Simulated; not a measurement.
Reactions of `[CH3][Al]([CH3])[N]=C=O`.

Computed with an electronic-structure code on PBE0-D4/def2-TZVP structures; ΔE is electronic, products minus reactants. CCSD(T)/CBS adds triple-zeta CCSD(T) − MP2 to the extrapolated MP2 energy (def2 sets, frozen cores). This one scheme is used for every species. Elements past krypton have def2 core potentials. For In, Sn outer-core shells are correlated without core-valence functions, which leaves a few kJ/mol of doubt a bond. One conformer a species, not always the lowest. Close contacts that the SMILES don't draw, and that count in the energies: Al···N 2.39 Å in `CO[C]1=N[CH2][AlH]1`; Cl···Al 2.55 Å in `[CH3][Al]([CH3])[O]BCl`.

**Question.** Order these by ΔE at CCSD(T)/CBS, lowest first. (An estimate is asked.)
A. `[CH3][Al]([CH3])[N]=C=O` + `[SiH3]OBCl` → `[CH3][Al]([CH3])[O]BCl` + `O=C=N[SiH3]`
B. `[CH3][Al]([CH3])[N]=C=O` + `F[SiH](F)F` → `[CH3][AlH][CH3]` + `O=C=N[Si](F)(F)F`
C. `[CH3][Al]([CH3])[N]=C=O` + `CBN` → `CBNC` + `[CH3][AlH][N]=C=O`
D. `[CH3][Al]([CH3])[N]=C=O` → `N/[C]([AlH2])=C\C=O`
E. `[CH3][Al]([CH3])[N]=C=O` → `CO[C]1=N[CH2][AlH]1`
F. `[CH3][Al]([CH3])[N]=C=O` + `[F][SnH3]` → `[CH3][AlH][N]=C=O` + `[CH3][SnH2][F]`
G. `[CH3][Al]([CH3])[N]=C=O` + `[CH3][InH][CH3]` → `[CH3][In]([CH3])[CH3]` + `[CH3][AlH][N]=C=O`
H. `[CH3][Al]([CH3])[N]=C=O` + H–F → `[CH3][Al]([CH3])[F]` + `N=C=O`

**Answer.** H (-37.4 kJ/mol), A (-9.1 kJ/mol), F (+8.1 kJ/mol), G (+20.8 kJ/mol), B (+65.7 kJ/mol), C (+79.3 kJ/mol), D (+333.4 kJ/mol), E (+379.8 kJ/mol).

Largest T1 diagnostic: 0.018, for `N=C=O`.

Wall times of runs on species here (2 to 13 atoms): PBE0-D4/def2-TZVP relaxation (19 runs), 0.76 s to 2.2 min each on 2 to 4 threads, plus one NVIDIA H100 GPU for one of the runs; PBE0-D4/def2-TZVP vibrational analysis (16 runs), 1.2 s to 6 min each on 2 to 4 threads. They ran on various AMD EPYC and Arm Neoverse processors (where recorded). Some hosts and some GPUs were shared with other jobs. The program was a development build.
